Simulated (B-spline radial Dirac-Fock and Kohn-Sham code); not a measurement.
## Pa²⁴⁺: K-LL lines in intermediate coupling

System: Pa²⁴⁺ in the configuration [Kr] 4d10 4f14 5s2 5p5.

Input file task.json (cfg lists n, l and occupation; rrms is the nuclear radius in fm):

```json
{"items": [{
  "Z": 91,
  "q": 24,
  "cfg": [[1, 0, 2], [2, 0, 2], [2, 1, 6], [3, 0, 2], [3, 1, 6], [3, 2, 10], [4, 0, 2], [4, 1, 6], [4, 2, 10], [4, 3, 14], [5, 0, 2], [5, 1, 5]],
  "A": 231,
  "rrms": 5.6995,
  "do": ["binding", "quiet", "double"]
}]}
```

Run with: `python xray_run.py task.json out`

Level of theory: multi-electron Dirac-Fock with separately optimised hole states, Breit and Lamb-shift corrections added in first order; a radial B-spline solver. The two-hole levels come from diagonalising the Coulomb interaction among the jj configurations; intensities are independent-particle Coulomb rates. Kinetic energies are from the vacuum level. The model has no electron correlation. Open outer shells are spectators and are not coupled to the holes. The rates lack the Breit term, which in heavy atoms raises K-L1L1 and K-L1L2. Labels follow the leading weight; the literature often keeps the label of the LS limit.

```csv
kinetic energy (eV),J,leading jj holes (weight),leading LS term (weight)
69413.6,0,L1L1 (1.00),¹S0 (1.00)
70214.4,1,L1L2 (1.00),³P1 (0.65)
70268.1,0,L1L2 (1.00),³P0 (1.00)
70919.4,0,L2L2 (1.00),³P0 (0.66)
73781.4,1,L1L3 (1.00),¹P1 (0.65)
73889.1,2,L1L3 (1.00),³P2 (1.00)
74573.5,2,L2L3 (1.00),¹D2 (0.67)
74605.4,1,L2L3 (1.00),³P1 (1.00)
78139.9,0,L3L3 (1.00),¹S0 (0.66)
78204.8,2,L3L3 (1.00),³P2 (0.67)
```

The intensity is shared as follows: 74573.5 eV 31.8 %, 70214.4 eV 22.0 %, 69413.6 eV 15.5 %, 73781.4 eV 10.9 %, 78204.8 eV 9.2 %, 70268.1 eV 3.9 %, 73889.1 eV 3.2 %, 70919.4 eV 2.4 %, 78139.9 eV 1.0 %, 74605.4 eV 0.2 %.

The strongest line, by its leading LS label ¹D2, lies at 74573.5 eV. The mean weight of the leading component is 1.00 in jj and 0.80 in LS coupling, so jj labels describe these levels better.

Values without a named source are computed, but for edge energies of neutral atoms, which are taken from tables.
